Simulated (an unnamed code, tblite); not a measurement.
Removing an electron: Cu(THT)(CN) (C₅H₈CuNS). Charge 0, multiplicity 1. Geometry: PBE-D4/def2-SVP. The unnamed code, gas phase; energy differences of separate SCF runs; the oxidised species was run as a doublet alone.

```xyz
16

Cu   -0.3736    2.0208   -1.1354
S    -1.4376    0.6317    0.2261
C    -0.1056    0.3912    1.5262
C     0.4891   -1.0024    1.2817
C     0.3939   -1.2978   -0.2201
C    -1.0426   -0.9764   -0.6230
H    -0.5808    0.5003    2.5199
H     0.6357    1.2019    1.3932
H     1.5337   -1.0468    1.6522
H    -0.0923   -1.7618    1.8467
H     1.0929   -0.6468   -0.7890
H     0.6470   -2.3524   -0.4551
H    -1.1950   -0.8362   -1.7098
H    -1.7637   -1.7323   -0.2504
C     0.5838    3.1112   -2.2702
N     1.2153    3.7958   -2.9929
```

The xTB rows come from tblite. HSE06 is defined as in plane-wave codes, on full-range PBE exchange.

```tsv
level	−HOMO (eV)	vertical IE (eV)	−LUMO (eV)	HOMO–LUMO gap (eV)
GFN1-xTB	10.74	13.53	7.36	3.38
GFN2-xTB	9.17	12.60	7.10	2.07
PBE-D4/def2-TZVP	5.82	8.93	1.99	3.83
PBE0-D4/def2-TZVP	7.23	9.12	1.03	6.20
HSE06-D4/def2-TZVP	6.81	9.09	1.41	5.40
```

Relaxing the oxidised species (PBE-D4/def2-SVP) changes its energy by -0.08 eV at PBE-D4/def2-TZVP, so the adiabatic ionisation energy to this nearest minimum is 8.84 eV. At PBE0-D4/def2-TZVP it is 9.11 eV.   Raw xTB energy differences between charge states are shifted by several eV; the methods need an empirical correction for them.

Timing (inputs of 16 atoms), on Arm Neoverse V2: PBE0-D4/def2-TZVP single point in the unnamed code (2 runs), 8.5 s to 2.2 min each on 4 threads. The times give a sense of scale. The hosts were shared, so the times are rough. The unnamed code was a development build.
